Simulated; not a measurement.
`[OH][GeH2][C]1=CN1` + `[SiH3]S` → `[OH][GeH2][SiH2]S` + `C1=CN1`  (formal exchange of groups at a Ge–C bond)

Isolated molecules relaxed with PBE0-D4/def2-TZVP; ΔE leaves out vibrations. CCSD(T)/CBS adds triple-zeta CCSD(T) − MP2 to the extrapolated MP2 energy (def2 sets, frozen cores). For Ge outer-core shells are correlated without core-valence functions, which leaves a few kJ/mol of doubt a bond. Scalar relativity is left out up to krypton. Each species was taken in one conformer, which may not be the lowest.

```
             level  ΔE (eV)
SCS-MP2/def2-QZVPP     0.14
    CCSD/CBS(def2)     0.04
```

**Question.** What does CCSD(T)/CBS give? (Estimate.)

**Answer.** The calculation gave: +0.03 eV. The listed levels differ from it by 0.11, 0.01 eV.

Largest T1 diagnostic among the species: 0.012.

The D4 term adds −0.05 eV with B3LYP and −0.02 eV with PBE0; it sums over pairs of atoms, weighted by their polarisabilities, and B3LYP, whose exchange is more repulsive, gets the larger term. In def2-TZVPP, CCSD(T) changes the Hartree–Fock value by −0.11 eV (the triples alone add −0.00 eV) and MP2 changes it by −0.06 eV.

B3LYP here is the variant with VWN-RPA as its local correlation; programs differ in this.

CCSD(T)/CBS has its own doubt, a few kJ/mol and more with outer-core shells, so smaller differences from it don't rank the levels.

Wall-clock times of runs on species here (6 to 10 atoms): PBE0-D4/def2-TZVPP single point (4 runs), 0.85 to 3.1 s each; MP2/def2-QZVPP single point (4 runs), 4.4 to 28 s each; PBE0-D4/def2-TZVP relaxation (4 runs), 6 to 58 s each; CCSD(T)/def2-TZVPP single point (4 runs), 6.5 s to 3.6 min each. They ran on 2 to 4 threads of various AMD EPYC and Arm Neoverse processors (where recorded). Some hosts were shared, and the program was a development build.
